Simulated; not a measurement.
C$_{6}$H$_{4}$Cl, doublet (typed; the unrestricted solution is spin-contaminated), geometry from GFN2-xTB. Base run: the program with MP2/pcseg-1.

The input:
Input:
```yaml
crystal:
  periodic: [false, false, false]
  atoms:
    - {symbol: Cl, position_ang: [1.91749134, 1.08808305, 0.02686871]}
    - {symbol: C, position_ang: [0.42941189, 0.20599845, 0.00559132]}
    - {symbol: C, position_ang: [0.45995918, -1.18932753, -0.00994698]}
    - {symbol: C, position_ang: [-0.74535149, -1.82144003, -0.02625037]}
    - {symbol: C, position_ang: [-1.96476834, -1.21123403, -0.02861986]}
    - {symbol: C, position_ang: [-1.96976300, 0.18227924, -0.01290787]}
    - {symbol: C, position_ang: [-0.77855430, 0.88538438, 0.00409074]}
    - {symbol: H, position_ang: [1.39974432, -1.71796238, -0.00878045]}
    - {symbol: H, position_ang: [-2.88891206, -1.76694332, -0.04192315]}
    - {symbol: H, position_ang: [-2.91050420, 0.71316397, -0.01405624]}
    - {symbol: H, position_ang: [-0.78328437, 1.96436688, 0.01624981]}
basis:
  gaussian:
    orbitals: pcseg-1.json
magnetization: {spin_polarized: true, initial_magnetization: 1}
correlation: {method: mp2}
```
The basis file holds pcseg-1 in the JSON format of the Basis Set Exchange.

Each row names what was changed in the base input (with any setting that the change needs).

```
change                         ΔE vs base (mEh)  MP2 correlation (Eh)  basis functions  core-seconds (rough)
-----------------------------  ----------------  --------------------  ---------------  --------------------
base                                      0.000              -0.83973              122                    10
accuracy = high                          -0.009              -0.83974              122                    10
lower_state_search = off                  0.000              -0.83973              122                     5
method = rpa                             -108.6                     -              122                    10
electrons = outside_noble_gas             0.000              -0.83973              122                    10
electrons = all                               ?                     ?              122                    10
method = ccsd_t                          -110.3              -0.83973              122                   200
method = bccd_t                          -113.2              -0.83973              122                   200
method = bccd                                 ?              -0.83973              122                   100
reference functional = pbe0             -56.420                     -              122                    10
```

### Question
Some entries are withheld; supply them.

### Answer

- electrons = all, ΔE vs base (mEh): -21.572
- electrons = all, MP2 correlation (Eh): -0.86130
- method = bccd, ΔE vs base (mEh): -71.720
